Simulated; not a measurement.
All-electron atom: Ts in [Rn] 5f14 6d(up 5, down 5) 7s2 7p5 (a chosen configuration; the ground configuration is not known).

Method: scalar-relativistic Kohn-Sham, LDA (Slater exchange, Perdew-Wang correlation), spin-polarised, spherical densities, finite nucleus; open shells are filled with parallel spins first (spin-orbit coupling, left out, can overturn this in heavy ions); Fermi nuclear charge, rms radius 6.13 fm (estimated from 0.836 A^(1/3) + 0.57 fm); computed with a radial shooting solver on a logarithmic mesh with Libxc functionals.

Energy parts (hartree):
| part | energy |
|---|---|
| total | -52863.3887 |
| kinetic | 73019.2325 |
| electron-nucleus | -143628.5357 |
| Hartree | 18464.5331 |
| exchange-correlation | -718.6185 |

Orbitals (lengths in bohr, moments of r in powers of bohr):
| orbital | occ. | eigenvalue (hartree) | <1/r> |
|---|---|---|---|
| 1s up | 1 | -7978.905 | 211.5 |
| 1s down | 1 | -7978.905 | 211.5 |
| 2s up | 1 | -1662.531 | 49.85 |
| 2s down | 1 | -1662.531 | 49.85 |
| 2p up | 3 | -1205.968 | 33.37 |
| 2p down | 3 | -1205.967 | 33.37 |
| 3s up | 1 | -450.8613 | 17.49 |
| 3s down | 1 | -450.8611 | 17.49 |
| 3p up | 3 | -329.8608 | 13.09 |
| 3p down | 3 | -329.8605 | 13.09 |
| 3d up | 5 | -263.2030 | 11.66 |
| 3d down | 5 | -263.2028 | 11.66 |
| 4s up | 1 | -132.1126 | 7.608 |
| 4s down | 1 | -132.1123 | 7.608 |
| 4p up | 3 | -93.04296 | 5.982 |
| 4p down | 3 | -93.04263 | 5.982 |
| 4d up | 5 | -67.75793 | 5.320 |
| 4d down | 5 | -67.75759 | 5.320 |
| 4f up | 7 | -45.16995 | 4.944 |
| 4f down | 7 | -45.16962 | 4.944 |
| 5s up | 1 | -36.20108 | 3.627 |
| 5s down | 1 | -36.20052 | 3.627 |
| 5p up | 3 | -22.99748 | 2.894 |
| 5p down | 3 | -22.99689 | 2.894 |
| 5d up | 5 | -13.61160 | 2.478 |
| 5d down | 5 | -13.61088 | 2.478 |
| 5f up | 7 | -5.15423 | 2.067 |
| 5f down | 7 | -5.15332 | 2.067 |
| 6s up | 1 | -7.59094 | 1.696 |
| 6s down | 1 | -7.58953 | 1.696 |
| 6p up | 3 | -3.79852 | 1.300 |
| 6p down | 3 | -3.79684 | 1.300 |
| 6d up | 5 | -1.15409 | 0.9615 |
| 6d down | 5 | -1.14954 | 0.9634 |
| 7s up | 1 | -0.91756 | 0.6925 |
| 7s down | 1 | -0.90578 | 0.6951 |
| 7p up | 3 | -0.24125 | 0.4441 |
| 7p down | 2 | -0.22540 | 0.4423 |

The highest occupied level is 7p down at -6.133 eV. Spin moment in Bohr magnetons: 1.

The run behind this needed 0.38 s of wall time on one thread (processor not recorded).
